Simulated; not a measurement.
Basis sets compared for GaH2(NMe2) (C₂H₈GaN). The state is a singlet with charge 0. Geometry B3LYP-D4/def2-SVP. The program on 2 threads of Arm Neoverse V1 on a shared host; times are rough, and most runs start from earlier orbitals.

```tsv
atom	x (Å)	y (Å)	z (Å)
C1	-0.419	1.278	-0.422
C2	-0.686	-0.602	1.075
Ga3	1.452	-0.889	-0.858
N4	0.055	-0.034	-0.033
H5	1.816	-2.304	-0.297
H6	2.129	-0.111	-2.035
H7	-1.484	1.255	-0.732
H8	0.168	1.674	-1.265
H9	-0.345	2.006	0.412
H10	-0.297	-1.597	1.340
H11	-0.625	0.036	1.980
H12	-1.763	-0.713	0.835
```

Another isomer (singlet) lies 1.27 eV lower at PBE0-D4/def2-TZVP; other spin states weren't run for this one.

Binding counts from free atoms (C triplet, Ga doublet, N quartet, H doublet) in the same basis, without a counterpoise term.

```
           level  functions  energy (Eh)  HOMO (eV)  LUMO (eV)  binding per atom (eV)  wall time
 PBE-D4/def2-SVP        114   -2059.8024      -5.11      -1.50                   3.57      1.8 s
PBE0-D4/def2-SVP        114   -2059.8644      -6.27      -0.75                   3.53      2.3 s
```

Estimate the rows for PBE-D4/def2-TZVP (with forces), PBE0-D4/def2-TZVP.


```
                         level  functions  energy (Eh)  HOMO (eV)  LUMO (eV)  binding per atom (eV)  wall time
PBE-D4/def2-TZVP (with forces)        189   -2060.2000      -5.17      -1.60                   3.55      3.7 s
             PBE0-D4/def2-TZVP        189   -2060.2571      -6.32      -0.85                   3.50      4.3 s
```
